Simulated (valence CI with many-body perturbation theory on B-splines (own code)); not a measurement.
# Cf35+: what the settings do

Calculated by relativistic CI+MBPT: three valence electrons over a frozen Dirac-Fock core [Kr] 4d10 4f14, a basis of 6 s, 6 p, 5 d, 3 f, 1 g functions for each j, with the one-electron correlation potential Σ1, the two-electron term Σ2, the three-electron term Σ3, Breit, model QED; selected CI, second order for the rest (own B-spline code, finite nucleus).

No measured spectrum was set against this ion. As an estimate, large intervals hold to a few tenths of a per cent, small ones and those within an open d or f shell to about a per cent. The list stops below the first excitations out of the core.

The reference run has the lowest level (5s^2 5p1/2) J=1/2 and an ionisation energy of 1302.86 eV. Its largest variational space holds 1880 state functions.

Levels are named by their leading jj configuration (3d3/2^4 stands for four electrons in 3d with j = 3/2), which in mixed levels can hold well under half, so a name can repeat and another be missing. Letters in brackets count levels of one name in rising energy.

Changed runs:
A. logarithmic knot step 0.27 → 0.2
B. cutoff of virtual states (hartree) 19208 → 9600; scale of Σ1 1 → 0; scale of Σ2 1 → 0; three-electron term on → off
C. size limit of the variational space 10000 → 3000; second order for the rest on → off
D. factor on the speed of light 1 → 1.1 (bad on purpose)

Excitation energies of the reference run in cm⁻¹, and shifts in cm⁻¹:

```csv
Level,Reference,A,B,C,D
(5s 5p1/2^2) J=1/2,646604,+3.9,-1408,0,-28613
(5s^2 5p3/2) J=3/2,887137,+2.8,-8517,+0.3,-210242
(5s 5p1/2 5p3/2) J=3/2 [a],1457330,+6.5,-15741,-0.1,-236338
(5s 5p1/2 5p3/2) J=5/2,1505870,+6.7,-12292,+0.3,-237299
(5s 5p1/2 5p3/2) J=3/2 [b],1567670,+6.8,-5834,+0.3,-236048
(5s 5p1/2 5p3/2) J=1/2,1573900,+6.8,-1469,+0.5,-234671
Ionisation energy (eV),1302.86,+0.0031,-3.52,-3e-05,-29.74
```

Time and hardware: 5 timed runs behind this needed 97 s to 2.2 min of wall time each (median 1.8 min), on one thread of Arm Neoverse N1. The hosts were shared with other jobs.
